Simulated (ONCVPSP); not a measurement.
# Building the ONCV potential for K (Z = 19) (PBE, fully relativistic).

```json
{
 "Element": "potassium",
 "Generator": "ONCVPSP 4.0.1",
 "Type": "optimised norm-conserving Vanderbilt (ONCV)",
 "Functional": "PBE",
 "Relativity": "fully relativistic",
 "Frozen core": "[Ne]",
 "Valence charge": "9",
 "Reference configuration": "3s2 3p6 4s1",
 "Partial waves": "3s+4s: rc 1.90 bohr, ncon 5, nbas 9, qcut 4.9 1/bohr, 2 projectors; 3p: rc 1.40 bohr, ncon 3, nbas 7, qcut 5.8 1/bohr, 1 projector; d scattering state at 0.04 Ha: rc 1.55 bohr, ncon 3, nbas 5, qcut 7.4 1/bohr, 3 projectors, debl 3.6 Ha",
 "Local potential": "polynomial inside 0.95 bohr (lpopt 1, dvloc0 0 Ha)",
 "Core correction": "Teter function, fcfact 2, rcfact 1.3"
}
```

Open shells are filled in proportion to 2j + 1.

Problem. Does the generator finish with these settings?

Solution. Yes, a potential is produced and its reference levels are reproduced.

Problem. Estimate the cutoffs (Ha) at which the residual kinetic energy of the hardest occupied pseudo-wave falls to 1 and 0.1 mHa per electron.

Solution. 11 Ha and 50 Ha. The cutoffs count occupied waves only; projector 3 of the d channel, the hardest unoccupied one, needs 51 Ha at the loose tolerance.

Problem. What does a ghost test show?

Solution. No bound ghost flagged; GHOST(+) flagged for s at 172.3 eV.

Problem. Tests: 3s2 3p6 4s0; 3s2 3p6 4s0.5; 3s2 3p6 4s0 4p1; 3s1 3p6 4s1. Which has the largest error in its energy relative to the reference configuration, and how large is it?

Solution. 3s1 3p6 4s1, with -75 meV (all-electron minus pseudo) on +41.99 eV.

Timing: the ONCVPSP run behind this needed 4.7 s of wall time on one thread (processor not recorded).
